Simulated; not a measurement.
Values are calculated unless marked as measured or tabulated.
Ionisation ladder of iridium, from Ir XLV to Ir LXVI. Each ion is in the ground configuration listed by NIST, and IE = E(next ion) - E(this ion). Level of theory: Dirac Kohn-Sham, BLYP, spin-unpolarised, spherical densities, finite nucleus; open shells fill j = l - 1/2 first; Fermi nuclear charge, rms radius 5.4032 fm (a radial shooting solver on a logarithmic mesh with Libxc functionals).

\begin{tabular}{lrrrrrrrrr}
species & configuration & E (hartree) & IE, Delta-SCF (eV) & -e(HOMO) (eV) & HOMO & <r> HOMO (bohr) & IE, NIST (eV) & kind & error (eV) \\ \hline
Ir XLV & [Ar] 3d10 4s2 4p3 & -16553.1283 & 2261.3 & 2232.0 & 4p3/2 & 0.392 & 2258 & theory & +3.3 \\
Ir XLVI & [Ar] 3d10 4s2 4p2 & -16470.0273 & 2444.9 & 2413.9 & 4p1/2 & 0.369 & 2435 & theory & +9.9 \\
Ir XLVII & [Ar] 3d10 4s2 4p1 & -16380.1783 & 2507.0 & 2475.9 & 4p1/2 & 0.367 & 2500 & theory & +7.0 \\
Ir XLVIII & [Ar] 3d10 4s2 & -16288.0480 & 2671.1 & 2640.6 & 4s1/2 & 0.370 & 2656 & theory & +15.1 \\
Ir XLIX & [Ar] 3d10 4s1 & -16189.8860 & 2732.2 & 2701.5 & 4s1/2 & 0.368 & 2720 & semi-emp. & +11.8 \\
Ir L & [Ar] 3d10 & -16089.4801 & 4540.6 & 4473.3 & 3d5/2 & 0.169 & 4540 & theory & +0.6 \\
Ir LI & [Ar] 3d9 & -15922.6155 & 4676.2 & 4608.2 & 3d5/2 & 0.168 & 4668 & theory & +8.2 \\
Ir LII & [Ar] 3d8 & -15750.7676 & 4813.3 & 4744.5 & 3d5/2 & 0.167 & 4806 & theory & +7.3 \\
Ir LIII & [Ar] 3d7 & -15573.8828 & 4951.8 & 4882.3 & 3d5/2 & 0.166 & 4952 & theory & -0.2 \\
Ir LIV & [Ar] 3d6 & -15391.9084 & 5091.7 & 5021.5 & 3d5/2 & 0.164 & 5092 & theory & -0.3 \\
Ir LV & [Ar] 3d5 & -15204.7923 & 5233.0 & 5162.1 & 3d5/2 & 0.163 & 5229 & theory & +4.0 \\
Ir LVI & [Ar] 3d4 & -15012.4833 & 5469.5 & 5396.3 & 3d3/2 & 0.158 & 5466 & theory & +3.5 \\
Ir LVII & [Ar] 3d3 & -14811.4830 & 5616.9 & 5543.0 & 3d3/2 & 0.157 & 5609 & theory & +7.9 \\
Ir LVIII & [Ar] 3d2 & -14605.0656 & 5765.7 & 5691.1 & 3d3/2 & 0.156 & 5765 & theory & +0.7 \\
Ir LIX & [Ar] 3d1 & -14393.1811 & 5915.8 & 5840.5 & 3d3/2 & 0.155 & 5910 & theory & +5.8 \\
Ir LX & [Ar] & -14175.7812 & 6326.1 & 6261.4 & 3p3/2 & 0.179 & 6315 & theory & +11.1 \\
Ir LXI & [Ne] 3s2 3p5 & -13943.3008 & 6456.0 & 6391.0 & 3p3/2 & 0.178 & 6441 & theory & +15.0 \\
Ir LXII & [Ne] 3s2 3p4 & -13706.0488 & 6586.2 & 6521.0 & 3p3/2 & 0.178 & 6580 & theory & +6.2 \\
Ir LXIII & [Ne] 3s2 3p3 & -13464.0091 & 6716.8 & 6651.5 & 3p3/2 & 0.177 & 6708 & theory & +8.8 \\
Ir LXIV & [Ne] 3s2 3p2 & -13217.1711 & 7298.6 & 7228.3 & 3p1/2 & 0.164 & 7274 & theory & +24.6 \\
Ir LXV & [Ne] 3s2 3p1 & -12948.9524 & 7439.1 & 7368.9 & 3p1/2 & 0.163 & 7421 & theory & +18.1 \\
Ir LXVI & [Ne] 3s2 & -12675.5690 & 7740.8 & 7676.4 & 3s1/2 & 0.174 & 7710 & theory & +30.8 \\
\end{tabular}

Reference values: NIST Atomic Spectra Database (exp. = measured, semi-emp. = semi-empirical, theory = theoretical value adopted there). Errors are taken from the NIST values before rounding. The ionisation energy per charge of the ion left behind rises most, in proportion, at Ir L ([Ar] 3d10), from 55.759 to 90.812 eV. Spin polarisation and multiplet splitting are left out, so open shells lie too high by an amount that depends on their filling.

Beside tabulated values, note that spin-unpolarised runs miss the spin-polarisation part of the exchange energy of open shells.

Timing: 23 timed runs behind this took 0.04 to 0.09 s of wall time each (median 0.06 s), on one thread (processor not recorded).
